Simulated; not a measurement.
Reactions of acetylacetone (keto form).

Program: an electronic-structure code. Geometries: PBE0-D4/def2-TZVP. ΔE: electronic, gas phase. CCSD(T)/CBS adds triple-zeta CCSD(T) − MP2 to the extrapolated MP2 energy (def2 sets, frozen cores). This one scheme is used for every species. Functionals use def2-TZVPP. B3LYP here is the variant with VWN-RPA as its local correlation; programs differ in this. Triplets are unrestricted, without spin–orbit coupling. def2 core potentials past Kr. For Ge, Mg, W outer-core shells are correlated without core-valence functions, which leaves a few kJ/mol of doubt a bond. Scalar relativity is left out up to krypton. One conformer a species, not always the lowest.

| reaction | B2PLYP (kJ/mol) | MP2/CBS(def2) (kJ/mol) | B3LYP-D4 (kJ/mol) | CCSD(T)/CBS(def2) (kJ/mol) |
| --- | --- | --- | --- | --- |
| `CC(=O)CC(C)=O` + `[OH][GeH3]` → `CC(=O)[O][GeH3]` + `CC(C)=O` | -66 | -57 | -65 | -59 |
| `CC(=O)CC(C)=O` + CH₃OH → `COC` + `CC(=O)CC=O` | 68 | 80 | 69 | 75 |
| `CC(=O)CC(C)=O` + CH₃NH₂ → `CNC(C)=O` + `CC(C)=O` | -72 | -65 | -71 | -62 |
| `CC(=O)CC(C)=O` + H₂ → `CC(C)=O` + `CC=O` | -41 | -27 | -34 | -33 |
| `CC(=O)CC(C)=O` → `CC(=O)CC=O` + `[CH2]` (triplet) | 460 | 485 | 464 | 471 |
| `CC(=O)CC(C)=O` + `CC(C)C=O` → `CC(=O)CC(=O)C(C)C` + `CC=O` | 2 | 0 | 0 | 0 |
| `CC(=O)CC(C)=O` + `[NH]=[W](=[NH])([OH])[OH]` → `C[O][W](=[NH])(=[NH])[OH]` + `CC(=O)CC=O` | 78 | 89 | 78 | 85 |
| `CC(=O)CC(C)=O` + `CNC` → `CC(=O)N(C)C` + `CC(C)=O` | -66 | -65 | -67 | -61 |
| `CC(=O)CC(C)=O` + `CC(N)N` → `CNC(C)N` + `CC(=O)CC=O` | 63 | 68 | 63 | 65 |
| `CC(=O)CC(C)=O` + `[OH][Mg][SH]` → `C[O][Mg][SH]` + `CC(=O)CC=O` | 87 | 102 | 88 | 94 |

Largest T1 diagnostic: 0.020, for `[NH]=[W](=[NH])([OH])[OH]`.

Wall times of runs on species here (2 to 21 atoms): PBE0-D4/def2-TZVPP single point (22 runs), 0.05 to 11 s each on 2 to 4 threads, plus one NVIDIA H100 GPU for 3 of the runs; PBE0-D4/def2-TZVP vibrational analysis (19 runs), 0.15 s to 5.4 min each on 2 to 4 threads, plus one NVIDIA H100 GPU for one of the runs. They ran on various AMD EPYC, Arm Neoverse and Intel Xeon processors (where recorded). Some hosts and some GPUs were shared, so the times are rough. The program was a development build.
